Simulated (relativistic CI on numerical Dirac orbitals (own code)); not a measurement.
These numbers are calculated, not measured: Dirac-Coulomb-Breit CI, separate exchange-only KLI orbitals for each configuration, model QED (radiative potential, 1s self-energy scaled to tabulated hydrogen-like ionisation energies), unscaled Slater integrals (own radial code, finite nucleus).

The strongest absorption lines from the ground level of an ion, among the configurations computed and to levels below about 5940 eV (vacuum wavelength in nm, gf): 0.27495 (0.59), 0.30957 (0.058), 0.31942 (1.7), 0.32457 (0.11), 0.37321 (0.37), 1.2137 (0.73), 2.4857 (0.51), 4.1458 (0.012).

Task: Which ion is it?
A. At LXVIII
B. Pa LXXIV
C. At LXX
D. Bk LXXX

Result: A. At LXVIII has 18 electrons and the ground level 3s2.3p6 1S_0; the strongest line goes to 3s2.3p5.4d 1P°_1. The pattern of lines fixes the number of electrons, and along that sequence the line energies rise steadily with the charge (about as its square where n changes within one kind of shell, about linearly where n is kept but much faster in heavy ions where fine structure, which grows about as Z⁴, sets the gap, and irregularly where shells cross), which fixes Z. Configurations outside the model, such as inner-shell arrays, can give stronger lines. At this charge energies of transitions that change n are usually good to better than 1 %, and those within a shell (Δn = 0) to a few per cent.

LS names give the leading component of a level, which can be under half, so a name can repeat, a term be missing and a line seem to break the LS rules.

Time and hardware: the run behind this took 1.6 s (wall time) on one thread of Arm Neoverse V1. The host was shared with other jobs, which can slow a run.
